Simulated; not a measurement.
`C[SiH2]O[SiH3]` + `BO` → `BO[SiH2]C` + `O[SiH3]` at 600 K and 1 bar (ligand exchange at the Si–O bond).

Gas-phase electronic energies from the program, PBE0-D4/def2-TZVP geometries. CBS: MP2 limit from def2 TZ/QZ plus the TZ coupled-cluster correction, frozen cores. This one scheme is used for every species. Each species was taken in one conformer, which may not be the lowest.

```json
{"species": "`C[SiH2]O[SiH3]`", "CCSD(T)/CBS energy (Eh)": "-696.28988", "H − E (kJ/mol)": "286.7", "S (J/(mol·K))": "472.8"}
{"species": "`BO`", "CCSD(T)/CBS energy (Eh)": "-101.80414", "H − E (kJ/mol)": "119.7", "S (J/(mol·K))": "267.1"}
{"species": "`BO[SiH2]C`", "CCSD(T)/CBS energy (Eh)": "-431.39483", "H − E (kJ/mol)": "268.8", "S (J/(mol·K))": "420.5"}
{"species": "`O[SiH3]`", "CCSD(T)/CBS energy (Eh)": "-366.69042", "H − E (kJ/mol)": "135.7", "S (J/(mol·K))": "307.9"}
```

H − E and S are ideal-gas, rigid-rotor, harmonic terms from PBE0-D4/def2-TZVP, for one conformer and one mirror image of each species. 1 Eh = 2625.50 kJ/mol, R = 8.31446 J/(mol·K).

By hand: ΔE, ΔH, ΔS and ΔG.

ΔE = (-431.39483) + (-366.69042) − (-696.28988) − (-101.80414) = 0.00877 Eh = 23.0 kJ/mol. Δ(H − E) = 268.8 + 135.7 − 286.7 − 119.7 = -1.9, so ΔH = 21.1 kJ/mol. ΔS = 420.5 + 307.9 − 472.8 − 267.1 = -11.5 J/(mol·K). ΔG = 21.1 − 600 × (-11.5)/1000 = 28.0 kJ/mol.

By hand: the equilibrium constant, and the temperature at which ΔG would vanish if ΔH and ΔS stayed fixed.

log₁₀ K = −ΔG/(RT ln 10) = -2.4. ΔH and −TΔS have one sign here, so there is no such temperature.

The number of gas molecules stays the same, so ΔS is small and ΔH decides. A doubt of 5 kJ/mol in ΔE shifts log₁₀ K by 0.4 here. Other conformers and mirror images would add mixing entropy, several J/(mol·K) or more a flexible species. Modes under 60 cm⁻¹, often nearly free rotors, make the harmonic entropy too high. These are equilibria of isolated gas molecules and say nothing of rates. Largest T1 diagnostic: 0.014 (customary marks: 0.02 for closed shells, 0.045 for open ones).

ΔS is within the doubt of such terms, so its sign, and with it that verdict, could turn.

Wall times of runs on species here (5 to 12 atoms): PBE0-D4/def2-TZVP relaxation (4 runs), 3.9 to 47 s each; PBE0-D4/def2-TZVP vibrational analysis (4 runs), 13 s to 6.1 min each. They ran on 2 threads of AMD EPYC 9R45 (where recorded). Some hosts were shared with other jobs. The program was a development build.
